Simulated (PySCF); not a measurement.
This PySCF input asks for the NMR shieldings of SMILES F[C]1=CC=CC=[CH][GaH]1, C₆H₆FGa; the geometry comes from GFN2-xTB.

```python
import basis_set_exchange as bse
import numpy as np
from pyscf import gto, dft
from pyscf.prop import nmr

atoms = """
F    -2.584607    1.747995   -0.317761
C    -1.519968    0.912833   -0.052405
C    -1.710641   -0.406455   -0.193068
C    -0.732924   -1.430306    0.053356
C     0.619037   -1.448027    0.134362
C     1.685293   -0.487148   -0.028931
C     1.716958    0.862385    0.017970
Ga    0.105655    1.999499    0.233409
H    -2.701911   -0.769759   -0.451105
H    -1.195607   -2.406623    0.160661
H     1.024039   -2.442910    0.298773
H     2.639659   -0.992961   -0.177313
H     2.698500    1.312248   -0.136710
H    -0.044160    3.548756    0.436596
"""
names = dict.fromkeys(["F", "C", "Ga", "H"], "pcSseg-1")
basis = {el: gto.basis.parse(bse.get_basis(n, elements=[el], fmt="nwchem")) for el, n in names.items()}
mol = gto.M(atom=atoms, basis=basis, charge=0, verbose=0)
mf = dft.RKS(mol, xc="PBE0")
mf.grids.level = 2
mf.grids.alignment = dft.numint.BLKSIZE   # the property module wants whole blocks of grid points
mf.conv_tol = 1e-9
mf.kernel()

calc = nmr.RKS(mf)   # GIAO
C = mf.mo_coeff
Co = C[:, mf.mo_occ > 0]
resp = mf.gen_response(singlet=True, hermi=2)
def vind(x):   # induced exchange potential for any number of trial vectors
    d = np.einsum("pi,xij,qj->xpq", C, 2 * x.reshape(-1, C.shape[1], Co.shape[1]), Co, optimize=True)
    return np.einsum("xpq,pi,qj->xij", resp(d - d.transpose(0, 2, 1)), C, Co, optimize=True).ravel()
mo1, _ = nmr.rhf.solve_mo1(calc, with_cphf=vind)
sigma = calc.kernel(mo1)
for i, s in enumerate(sigma):   # ppm
    w = np.linalg.eigvalsh((s + s.T) / 2)
    print("%2d %-2s iso %8.1f  s11 %8.1f  s22 %8.1f  s33 %8.1f" % (i, mol.atom_pure_symbol(i), w.mean(), *w))
```

Question: Give the expected output.

Answer: 
```
 0 F  iso    237.3  s11    110.9  s22    232.9  s33    368.2
 1 C  iso    -27.3  s11   -154.9  s22     15.1  s33     58.0
 2 C  iso     55.2  s11    -52.6  s22     71.9  s33    146.3
 3 C  iso     52.6  s11    -55.7  s22     50.5  s33    162.9
 4 C  iso     51.7  s11    -54.3  s22     55.3  s33    154.0
 5 C  iso     30.3  s11    -95.7  s22     33.1  s33    153.6
 6 C  iso     25.8  s11   -120.2  s22     23.8  s33    173.7
 7 Ga iso   1254.3  s11   1121.5  s22   1260.2  s33   1381.1
 8 H  iso     24.2  s11     21.5  s22     23.0  s33     28.0
 9 H  iso     24.9  s11     20.6  s22     25.6  s33     28.5
10 H  iso     24.8  s11     20.5  s22     25.1  s33     28.7
11 H  iso     23.5  s11     19.6  s22     22.9  s33     27.8
12 H  iso     23.5  s11     19.6  s22     23.0  s33     28.0
13 H  iso     25.1  s11     19.8  s22     20.7  s33     34.8
```

These numbers come from an equivalent density-fitted implementation of the same equations, which agrees with the script to about 0.01 ppm for H and up to a few tenths of a ppm for heavy atoms, so last digits may differ.

Relativistic effects, spin–orbit coupling among them, are left out; they matter for Ga and for the light atoms bonded to it.

Size and cost of the density-fitted run: 190 basis functions, 32 s wall time on 1 thread of an Arm Neoverse V1, shared host; peak memory 0.98 GiB.
